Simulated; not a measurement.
Values are calculated unless marked as measured or tabulated.
All-electron atom: Fr LX in [Ar] 3d10. Level of theory: non-relativistic Kohn-Sham, TPSS, spin-polarised, spherical densities, point nucleus; meta-GGA in the generalised Kohn-Sham scheme; relativity is left out, which matters for an element this heavy (a radial shooting solver on a logarithmic mesh with Libxc functionals).

Unscreened Slater integrals over Kohn-Sham orbitals (hartree). They are taken over the spin-up orbitals. Empty in this configuration: 4s.

\begin{tabular}{lr}
integral & value \\ \hline
F0(3d,3d) & 6.2015 \\
F2(3d,3d) & 3.2073 \\
F4(3d,3d) & 2.0749 \\
F0(3d,3p) & 5.6567 \\
F2(3d,3p) & 2.7030 \\
G1(3d,3p) & 2.8037 \\
G3(3d,3p) & 1.8956 \\
F0(3d,3s) & 5.4638 \\
G2(3d,3s) & 1.9806 \\
F0(3d,2p) & 7.8337 \\
F2(3d,2p) & 2.4507 \\
G1(3d,2p) & 2.3235 \\
G3(3d,2p) & 1.3444 \\
F0(3d,4s) & 3.3487 \\
G2(3d,4s) & 0.30359 \\
F0(3p,3p) & 5.3369 \\
F2(3p,3p) & 2.6942 \\
F0(3p,3s) & 5.1777 \\
G1(3p,3s) & 3.3067 \\
F0(3p,2p) & 7.0504 \\
F2(3p,2p) & 1.7878 \\
G0(3p,2p) & 0.69221 \\
G2(3p,2p) & 0.76990 \\
F0(3p,4s) & 3.2665 \\
G1(3p,4s) & 0.34243 \\
F0(3s,3s) & 5.0489 \\
F0(3s,2p) & 6.6290 \\
G1(3s,2p) & 0.66923 \\
F0(3s,4s) & 3.2297 \\
G0(3s,4s) & 0.25726 \\
F0(2p,2p) & 14.826 \\
F2(2p,2p) & 7.1137 \\
F0(2p,4s) & 3.7305 \\
G1(2p,4s) & 0.20585 \\
F0(4s,4s) & 2.6504 \\
\end{tabular}

Run time: the calculation behind this took 0.1 s of wall time on one thread (processor not recorded).
